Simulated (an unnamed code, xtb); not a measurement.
Isomers of C4H4Cl2O2 in order of energy

6 gas-phase structures of C4H4Cl2O2, from a drawn sample of its isomers (lower ones may exist). Each was relaxed with GFN2-xTB; where two conformers were screened, the lower at r2SCAN-D4/def2-SVP is listed:

A. `O=C(Cl)CCC(=O)Cl`, a singlet
B. `CO/C=C(/Cl)C(=O)Cl`, a singlet
C. `CO/C(Cl)=C\C(=O)Cl`, a singlet
D. `CO/C(=C\Cl)C(=O)Cl`, a singlet
E. `O=C1C[C@H](C(Cl)Cl)O1`, a singlet
F. `O=C1OC[C@@H]1C(Cl)Cl`, a singlet

**Question.** Estimate their order in r2SCAN-D4/def2-SVP energy at these geometries, lowest first.

**Answer.** Calculated order at r2SCAN-D4/def2-SVP: A (0.0), E (22.0), F (24.6), C (28.7), B (36.9), D (37.1) kcal/mol. Less than 1 kcal/mol parts B and D, so the order within that pair means little.

Energies above the lowest of each column, in kcal/mol; the last columns are at B3LYP/def2-SVP geometries and were run for some of them only (a dash: not run or not comparable):

| structure | GFN2-xTB | HF/STO-3G | r2SCAN-D4/def2-SVP | B3LYP/def2-SVP | CCSD(T)/def2-SVP + ΔMP2/def2-TZVPP |
| --- | --- | --- | --- | --- | --- |
| A | 0.0 | 0.0 | 0.0 | 0.0 | 0.0 |
| E | 9.6 | 0.3 | 22.0 | 23.1 | 17.5 |
| F | 10.3 | 3.0 | 24.6 | – | – |
| C | 11.8 | 26.9 | 28.7 | – | – |
| B | 18.9 | 30.4 | 36.9 | – | – |
| D | 24.4 | 32.7 | 37.1 | – | – |

Every level run on A puts it lowest or level with the lowest. Some further structures that were screened fall inside this span and aren't listed. Flexible structures stand in one conformer each, not always the lowest. Frequencies (GFN2-xTB) were run for A, E alone. The ΔMP2 step shifts differences by up to 4.4 kcal/mol, which makes them less sure. ΔMP2 is the change of the MP2 energy from the smaller to the larger basis.

Over these structures GFN2-xTB departs from r2SCAN-D4/def2-SVP by 4.1 kcal/mol on average once a common shift is removed. The r2SCAN-D4/def2-SVP energy: about 2 s on a shared host (unnamed code).

Hardware used for the timed runs behind this: 4 threads of Arm Neoverse V2. The machines were shared, and the unnamed code was a development build.
